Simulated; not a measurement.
**Molecular dynamics of ClF₂HOZr**

Input file:

```yaml
crystal:
  periodic: [false, false, false]
  atoms:
    - { symbol: Zr, position_ang: [-0.007528, 0.0155, 0.135936] }
    - { symbol: Cl, position_ang: [0.177215, 0.271022, 2.485473] }
    - { symbol: F, position_ang: [1.735319, -0.094276, -0.6429] }
    - { symbol: F, position_ang: [-0.918264, 1.522349, -0.609545] }
    - { symbol: O, position_ang: [-0.978549, -1.570878, -0.281101] }
    - { symbol: H, position_ang: [-1.478293, -2.371917, -0.492663] }
basis:
  gaussian: { orbitals: def2-SVP }
hamiltonian:
  xc: pbe
md:
  timestep: 0.25
  n_steps: 250
  ensemble: nve
  temperature: 400.0
  initial_velocities: maxwell_boltzmann
  seed: 486467
```

Launched with:

```bash
$ dft run input.yaml --threads 2 --pin off --max-ram 3072MiB --backend cpu --events-out ev --progress --plain --runs-dir out
```

It starts from a relaxed structure.

Output, in part (one step line in 3, the closing report, with atoms numbered from 0):

```
md step     0: t =     0.00 fs  T =   400.0 K  F+E_penalty+E_count = -21287.25956807 eV  E_kin = 0.206816 eV  conserved = -21287.05275207 eV  (27 SCF iters)
md step     3: t =     0.75 fs  T =   398.8 K  F+E_penalty+E_count = -21287.25895290 eV  E_kin = 0.206204 eV  conserved = -21287.05274931 eV  (29 SCF iters)
md step     6: t =     1.50 fs  T =   395.0 K  F+E_penalty+E_count = -21287.25698289 eV  E_kin = 0.204235 eV  conserved = -21287.05274748 eV  (29 SCF iters)
md step     9: t =     2.25 fs  T =   389.0 K  F+E_penalty+E_count = -21287.25387157 eV  E_kin = 0.201123 eV  conserved = -21287.05274845 eV  (29 SCF iters)
md step    12: t =     3.00 fs  T =   380.6 K  F+E_penalty+E_count = -21287.24953798 eV  E_kin = 0.196788 eV  conserved = -21287.05275038 eV  (29 SCF iters)
md step    15: t =     3.75 fs  T =   369.5 K  F+E_penalty+E_count = -21287.24382131 eV  E_kin = 0.191071 eV  conserved = -21287.05275017 eV  (29 SCF iters)
md step    18: t =     4.50 fs  T =   356.1 K  F+E_penalty+E_count = -21287.23686723 eV  E_kin = 0.184120 eV  conserved = -21287.05274679 eV  (29 SCF iters)
md step    21: t =     5.25 fs  T =   341.3 K  F+E_penalty+E_count = -21287.22922850 eV  E_kin = 0.176486 eV  conserved = -21287.05274240 eV  (30 SCF iters)
md step    24: t =     6.00 fs  T =   326.5 K  F+E_penalty+E_count = -21287.22156005 eV  E_kin = 0.168820 eV  conserved = -21287.05273978 eV  (29 SCF iters)
md step    27: t =     6.75 fs  T =   312.3 K  F+E_penalty+E_count = -21287.21421696 eV  E_kin = 0.161477 eV  conserved = -21287.05274013 eV  (29 SCF iters)
md step    30: t =     7.50 fs  T =   298.6 K  F+E_penalty+E_count = -21287.20713639 eV  E_kin = 0.154395 eV  conserved = -21287.05274131 eV  (29 SCF iters)
md step    33: t =     8.25 fs  T =   285.0 K  F+E_penalty+E_count = -21287.20011069 eV  E_kin = 0.147370 eV  conserved = -21287.05274045 eV  (29 SCF iters)
md step    36: t =     9.00 fs  T =   271.6 K  F+E_penalty+E_count = -21287.19318457 eV  E_kin = 0.140448 eV  conserved = -21287.05273681 eV  (29 SCF iters)
md step    39: t =     9.75 fs  T =   259.2 K  F+E_penalty+E_count = -21287.18677163 eV  E_kin = 0.134039 eV  conserved = -21287.05273286 eV  (29 SCF iters)
md step    42: t =    10.50 fs  T =   248.8 K  F+E_penalty+E_count = -21287.18134983 eV  E_kin = 0.128618 eV  conserved = -21287.05273180 eV  (29 SCF iters)
md step    45: t =    11.25 fs  T =   240.5 K  F+E_penalty+E_count = -21287.17706126 eV  E_kin = 0.124327 eV  conserved = -21287.05273390 eV  (29 SCF iters)
md step    48: t =    12.00 fs  T =   233.9 K  F+E_penalty+E_count = -21287.17367000 eV  E_kin = 0.120934 eV  conserved = -21287.05273633 eV  (30 SCF iters)
md step    51: t =    12.75 fs  T =   228.6 K  F+E_penalty+E_count = -21287.17091209 eV  E_kin = 0.118176 eV  conserved = -21287.05273645 eV  (31 SCF iters)
md step    54: t =    13.50 fs  T =   224.5 K  F+E_penalty+E_count = -21287.16881612 eV  E_kin = 0.116081 eV  conserved = -21287.05273472 eV  (30 SCF iters)
md step    57: t =    14.25 fs  T =   222.2 K  F+E_penalty+E_count = -21287.16763937 eV  E_kin = 0.114905 eV  conserved = -21287.05273395 eV  (29 SCF iters)
md step    60: t =    15.00 fs  T =   222.0 K  F+E_penalty+E_count = -21287.16750850 eV  E_kin = 0.114773 eV  conserved = -21287.05273587 eV  (29 SCF iters)
md step    63: t =    15.75 fs  T =   223.2 K  F+E_penalty+E_count = -21287.16814837 eV  E_kin = 0.115408 eV  conserved = -21287.05273998 eV  (29 SCF iters)
md step    66: t =    16.50 fs  T =   224.8 K  F+E_penalty+E_count = -21287.16897259 eV  E_kin = 0.116229 eV  conserved = -21287.05274347 eV  (29 SCF iters)
md step    69: t =    17.25 fs  T =   225.8 K  F+E_penalty+E_count = -21287.16946798 eV  E_kin = 0.116724 eV  conserved = -21287.05274398 eV  (30 SCF iters)
md step    72: t =    18.00 fs  T =   225.8 K  F+E_penalty+E_count = -21287.16951213 eV  E_kin = 0.116770 eV  conserved = -21287.05274213 eV  (30 SCF iters)
md step    75: t =    18.75 fs  T =   225.4 K  F+E_penalty+E_count = -21287.16930121 eV  E_kin = 0.116560 eV  conserved = -21287.05274098 eV  (30 SCF iters)
md step    78: t =    19.50 fs  T =   224.8 K  F+E_penalty+E_count = -21287.16895604 eV  E_kin = 0.116213 eV  conserved = -21287.05274269 eV  (29 SCF iters)
md step    81: t =    20.25 fs  T =   223.4 K  F+E_penalty+E_count = -21287.16824426 eV  E_kin = 0.115498 eV  conserved = -21287.05274599 eV  (23 SCF iters)
md step    84: t =    21.00 fs  T =   220.5 K  F+E_penalty+E_count = -21287.16673624 eV  E_kin = 0.113989 eV  conserved = -21287.05274773 eV  (23 SCF iters)
md step    87: t =    21.75 fs  T =   215.6 K  F+E_penalty+E_count = -21287.16420785 eV  E_kin = 0.111461 eV  conserved = -21287.05274647 eV  (23 SCF iters)
md step    90: t =    22.50 fs  T =   209.1 K  F+E_penalty+E_count = -21287.16083617 eV  E_kin = 0.108093 eV  conserved = -21287.05274365 eV  (23 SCF iters)
md step    93: t =    23.25 fs  T =   201.6 K  F+E_penalty+E_count = -21287.15699805 eV  E_kin = 0.104256 eV  conserved = -21287.05274229 eV  (23 SCF iters)
md step    96: t =    24.00 fs  T =   193.7 K  F+E_penalty+E_count = -21287.15290099 eV  E_kin = 0.100158 eV  conserved = -21287.05274322 eV  (23 SCF iters)
md step    99: t =    24.75 fs  T =   185.0 K  F+E_penalty+E_count = -21287.14841854 eV  E_kin = 0.095673 eV  conserved = -21287.05274525 eV  (23 SCF iters)
md step   102: t =    25.50 fs  T =   175.1 K  F+E_penalty+E_count = -21287.14328220 eV  E_kin = 0.090537 eV  conserved = -21287.05274560 eV  (23 SCF iters)
md step   105: t =    26.25 fs  T =   163.8 K  F+E_penalty+E_count = -21287.13744850 eV  E_kin = 0.084706 eV  conserved = -21287.05274295 eV  (23 SCF iters)
md step   108: t =    27.00 fs  T =   151.9 K  F+E_penalty+E_count = -21287.13126968 eV  E_kin = 0.078531 eV  conserved = -21287.05273903 eV  (23 SCF iters)
md step   111: t =    27.75 fs  T =   140.3 K  F+E_penalty+E_count = -21287.12526538 eV  E_kin = 0.072528 eV  conserved = -21287.05273698 eV  (23 SCF iters)
md step   114: t =    28.50 fs  T =   129.5 K  F+E_penalty+E_count = -21287.11971376 eV  E_kin = 0.066976 eV  conserved = -21287.05273791 eV  (23 SCF iters)
md step   117: t =    29.25 fs  T =   119.5 K  F+E_penalty+E_count = -21287.11450689 eV  E_kin = 0.061767 eV  conserved = -21287.05273965 eV  (23 SCF iters)
md step   120: t =    30.00 fs  T =   109.6 K  F+E_penalty+E_count = -21287.10942808 eV  E_kin = 0.056689 eV  conserved = -21287.05273938 eV  (23 SCF iters)
md step   123: t =    30.75 fs  T =   100.2 K  F+E_penalty+E_count = -21287.10452906 eV  E_kin = 0.051793 eV  conserved = -21287.05273647 eV  (23 SCF iters)
md step   126: t =    31.50 fs  T =    91.8 K  F+E_penalty+E_count = -21287.10019881 eV  E_kin = 0.047466 eV  conserved = -21287.05273322 eV  (23 SCF iters)
md step   129: t =    32.25 fs  T =    85.4 K  F+E_penalty+E_count = -21287.09687419 eV  E_kin = 0.044142 eV  conserved = -21287.05273217 eV  (23 SCF iters)
md step   132: t =    33.00 fs  T =    81.2 K  F+E_penalty+E_count = -21287.09470063 eV  E_kin = 0.041967 eV  conserved = -21287.05273379 eV  (23 SCF iters)
md step   135: t =    33.75 fs  T =    78.8 K  F+E_penalty+E_count = -21287.09347039 eV  E_kin = 0.040734 eV  conserved = -21287.05273603 eV  (23 SCF iters)
md step   138: t =    34.50 fs  T =    77.7 K  F+E_penalty+E_count = -21287.09289376 eV  E_kin = 0.040157 eV  conserved = -21287.05273629 eV  (23 SCF iters)
md step   141: t =    35.25 fs  T =    77.8 K  F+E_penalty+E_count = -21287.09294149 eV  E_kin = 0.040207 eV  conserved = -21287.05273407 eV  (21 SCF iters)
md step   144: t =    36.00 fs  T =    79.6 K  F+E_penalty+E_count = -21287.09390335 eV  E_kin = 0.041172 eV  conserved = -21287.05273180 eV  (21 SCF iters)
md step   147: t =    36.75 fs  T =    83.8 K  F+E_penalty+E_count = -21287.09607330 eV  E_kin = 0.043341 eV  conserved = -21287.05273226 eV  (23 SCF iters)
md step   150: t =    37.50 fs  T =    90.2 K  F+E_penalty+E_count = -21287.09938651 eV  E_kin = 0.046651 eV  conserved = -21287.05273547 eV  (23 SCF iters)
md step   153: t =    38.25 fs  T =    98.0 K  F+E_penalty+E_count = -21287.10341782 eV  E_kin = 0.050679 eV  conserved = -21287.05273863 eV  (23 SCF iters)
md step   156: t =    39.00 fs  T =   106.4 K  F+E_penalty+E_count = -21287.10774769 eV  E_kin = 0.055008 eV  conserved = -21287.05273924 eV  (29 SCF iters)
md step   159: t =    39.75 fs  T =   115.2 K  F+E_penalty+E_count = -21287.11228820 eV  E_kin = 0.059550 eV  conserved = -21287.05273772 eV  (23 SCF iters)
md step   162: t =    40.50 fs  T =   124.7 K  F+E_penalty+E_count = -21287.11723280 eV  E_kin = 0.064496 eV  conserved = -21287.05273668 eV  (23 SCF iters)
md step   165: t =    41.25 fs  T =   135.3 K  F+E_penalty+E_count = -21287.12271026 eV  E_kin = 0.069972 eV  conserved = -21287.05273825 eV  (23 SCF iters)
md step   168: t =    42.00 fs  T =   146.5 K  F+E_penalty+E_count = -21287.12850205 eV  E_kin = 0.075760 eV  conserved = -21287.05274200 eV  (23 SCF iters)
md step   171: t =    42.75 fs  T =   157.3 K  F+E_penalty+E_count = -21287.13409752 eV  E_kin = 0.081352 eV  conserved = -21287.05274533 eV  (23 SCF iters)
md step   174: t =    43.50 fs  T =   166.9 K  F+E_penalty+E_count = -21287.13903863 eV  E_kin = 0.086293 eV  conserved = -21287.05274592 eV  (24 SCF iters)
md step   177: t =    44.25 fs  T =   175.0 K  F+E_penalty+E_count = -21287.14322136 eV  E_kin = 0.090477 eV  conserved = -21287.05274431 eV  (24 SCF iters)
md step   180: t =    45.00 fs  T =   182.0 K  F+E_penalty+E_count = -21287.14683379 eV  E_kin = 0.094090 eV  conserved = -21287.05274342 eV  (24 SCF iters)
md step   183: t =    45.75 fs  T =   188.1 K  F+E_penalty+E_count = -21287.14997817 eV  E_kin = 0.097233 eV  conserved = -21287.05274513 eV  (30 SCF iters)
md step   186: t =    46.50 fs  T =   192.7 K  F+E_penalty+E_count = -21287.15239928 eV  E_kin = 0.099651 eV  conserved = -21287.05274875 eV  (30 SCF iters)
md step   189: t =    47.25 fs  T =   195.1 K  F+E_penalty+E_count = -21287.15364360 eV  E_kin = 0.100893 eV  conserved = -21287.05275068 eV  (30 SCF iters)
md step   192: t =    48.00 fs  T =   194.8 K  F+E_penalty+E_count = -21287.15348264 eV  E_kin = 0.100733 eV  conserved = -21287.05274933 eV  (30 SCF iters)
md step   195: t =    48.75 fs  T =   192.2 K  F+E_penalty+E_count = -21287.15213049 eV  E_kin = 0.099384 eV  conserved = -21287.05274615 eV  (31 SCF iters)
md step   198: t =    49.50 fs  T =   188.2 K  F+E_penalty+E_count = -21287.15004222 eV  E_kin = 0.097298 eV  conserved = -21287.05274407 eV  (30 SCF iters)
md step   201: t =    50.25 fs  T =   183.3 K  F+E_penalty+E_count = -21287.14751894 eV  E_kin = 0.094774 eV  conserved = -21287.05274457 eV  (28 SCF iters)
md step   204: t =    51.00 fs  T =   177.5 K  F+E_penalty+E_count = -21287.14451178 eV  E_kin = 0.091766 eV  conserved = -21287.05274616 eV  (30 SCF iters)
md step   207: t =    51.75 fs  T =   170.3 K  F+E_penalty+E_count = -21287.14080737 eV  E_kin = 0.088061 eV  conserved = -21287.05274625 eV  (30 SCF iters)
md step   210: t =    52.50 fs  T =   161.8 K  F+E_penalty+E_count = -21287.13640852 eV  E_kin = 0.083665 eV  conserved = -21287.05274302 eV  (30 SCF iters)
md step   213: t =    53.25 fs  T =   152.8 K  F+E_penalty+E_count = -21287.13171890 eV  E_kin = 0.078980 eV  conserved = -21287.05273872 eV  (30 SCF iters)
md step   216: t =    54.00 fs  T =   144.2 K  F+E_penalty+E_count = -21287.12730503 eV  E_kin = 0.074569 eV  conserved = -21287.05273629 eV  (29 SCF iters)
md step   219: t =    54.75 fs  T =   136.8 K  F+E_penalty+E_count = -21287.12347956 eV  E_kin = 0.070742 eV  conserved = -21287.05273714 eV  (29 SCF iters)
md step   222: t =    55.50 fs  T =   130.4 K  F+E_penalty+E_count = -21287.12017621 eV  E_kin = 0.067438 eV  conserved = -21287.05273869 eV  (29 SCF iters)
md step   225: t =    56.25 fs  T =   124.8 K  F+E_penalty+E_count = -21287.11726444 eV  E_kin = 0.064527 eV  conserved = -21287.05273778 eV  (29 SCF iters)
md step   228: t =    57.00 fs  T =   120.3 K  F+E_penalty+E_count = -21287.11492530 eV  E_kin = 0.062191 eV  conserved = -21287.05273452 eV  (29 SCF iters)
md step   231: t =    57.75 fs  T =   117.8 K  F+E_penalty+E_count = -21287.11365504 eV  E_kin = 0.060924 eV  conserved = -21287.05273148 eV  (29 SCF iters)
md step   234: t =    58.50 fs  T =   118.3 K  F+E_penalty+E_count = -21287.11389643 eV  E_kin = 0.061165 eV  conserved = -21287.05273134 eV  (29 SCF iters)
md step   237: t =    59.25 fs  T =   121.7 K  F+E_penalty+E_count = -21287.11567217 eV  E_kin = 0.062938 eV  conserved = -21287.05273417 eV  (29 SCF iters)
md step   240: t =    60.00 fs  T =   127.3 K  F+E_penalty+E_count = -21287.11857235 eV  E_kin = 0.065835 eV  conserved = -21287.05273735 eV  (29 SCF iters)
md step   243: t =    60.75 fs  T =   134.2 K  F+E_penalty+E_count = -21287.12210516 eV  E_kin = 0.069367 eV  conserved = -21287.05273830 eV  (29 SCF iters)
md step   246: t =    61.50 fs  T =   141.8 K  F+E_penalty+E_count = -21287.12606982 eV  E_kin = 0.073333 eV  conserved = -21287.05273685 eV  (29 SCF iters)
md step   249: t =    62.25 fs  T =   150.5 K  F+E_penalty+E_count = -21287.13057161 eV  E_kin = 0.077836 eV  conserved = -21287.05273601 eV  (28 SCF iters)
md step   250: t =    62.50 fs  T =   153.7 K  F+E_penalty+E_count = -21287.13221013 eV  E_kin = 0.079474 eV  conserved = -21287.05273638 eV  (30 SCF iters)
Total energy: -21287.13228693 eV, -782.2876826083 hartree
Atom 0 at     0.020332     0.001732     0.144768 Å, force    -0.156915     1.520198    -0.526151 eV/Å
Atom 1 at     0.105609     0.210031     2.457189 Å, force     0.180636     0.181305     0.770783 eV/Å
Atom 2 at     1.693865     0.041221    -0.751048 Å, force     0.560896    -0.300604    -0.125229 eV/Å
Atom 3 at    -0.832182     1.529243    -0.669161 Å, force    -0.008831    -0.338897     0.276287 eV/Å
Atom 4 at    -1.023990    -1.530827    -0.091867 Å, force    -0.448194    -0.860134    -0.342287 eV/Å
Atom 5 at    -1.601221    -2.300379    -0.138785 Å, force    -0.127593    -0.201868    -0.053404 eV/Å
Dipole moment:    -0.283963    -0.581574    -0.072614 e Å
```

All steps were run. The conserved energy stayed within 0.0035 meV per atom of its start (net change 0.0027 meV per atom), so the integration is sound. A run of 0.062 ps of so small a system gives no equilibrium averages.

The same pairs are bonded in the first frame and the last. Pairs count as bonded within 1.25 times the sum of covalent radii (0.12 Å more for H–H).

Last frame:

```xyz
6
Properties=species:S:1:pos:R:3
Zr 0.020 0.002 0.145
Cl 0.106 0.210 2.457
F 1.694 0.041 -0.751
F -0.832 1.529 -0.669
O -1.024 -1.531 -0.092
H -1.601 -2.300 -0.139
```

Time of the run: 4 min on 2 threads of Intel(R) Xeon(R) 6975P-C (Granite Rapids), with other jobs on the host, peak memory 0.15 GiB.
